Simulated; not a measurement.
Species: C₂H₃S, SMILES `C=C[S+]` (charge 1, multiplicity 3).

**Question.** Give a relaxed geometry from B3LYP-D3(BJ)/def2-TZVP.

**Answer.** One answer among several that fit: the end point of this relaxation (other conformers can exist; outside a Z-matrix the atoms follow the SMILES, hydrogens last).
Cartesian coordinates (Å) in one orientation:
```xyz
6

C     -0.495    -0.494    -0.286
C      0.313     0.489     0.243
S      1.937     0.298     0.543
H     -1.545    -0.289    -0.452
H     -0.115    -1.474    -0.546
H     -0.095     1.470     0.497
```
